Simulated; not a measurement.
Reaction (formal exchange of groups at the Al–S bond): `[CH3][AlH][S]C` + `[SiH3][SnH3]` → `[CH3][AlH][SnH2][SiH3]` + CH₃SH

Computed with an electronic-structure code on PBE0-D4/def2-TZVP structures; ΔE is electronic, products minus reactants. CBS: MP2 limit from def2 TZ/QZ plus the TZ coupled-cluster correction, frozen cores. This one scheme is used for every species. DFT in def2-TZVPP. B3LYP here is the variant with VWN-RPA as its local correlation; programs differ in this. Elements past krypton have def2 core potentials. For Sn outer-core shells are correlated without core-valence functions, which leaves a few kJ/mol of doubt a bond. One conformer a species, not always the lowest.

```tsv
level	ΔE (kJ/mol)
PBE-D4	61.7
B3LYP-D4	66.7
```

(1) What does CCSD(T)/CBS give? (Estimate.)

Largest T1 diagnostic among the species: 0.013.

Results:

(1) The program gave: +63.4 kJ/mol. The listed levels differ from it by -1.7, 3.3 kJ/mol.

CCSD(T)/CBS has its own doubt, a few kJ/mol and more with outer-core shells, so smaller differences from it don't rank the levels.

Wall times of runs on species here (6 to 13 atoms): PBE-D4/def2-TZVPP single point (4 runs), 0.4 to 3.6 s each; PBE0-D4/def2-TZVP vibrational analysis (3 runs), 7.5 s to 4.1 min each. They ran on 2 to 4 threads of Arm Neoverse V1 or Intel Xeon 6975P-C (where recorded). Some hosts were shared with other jobs. The program was a development build.
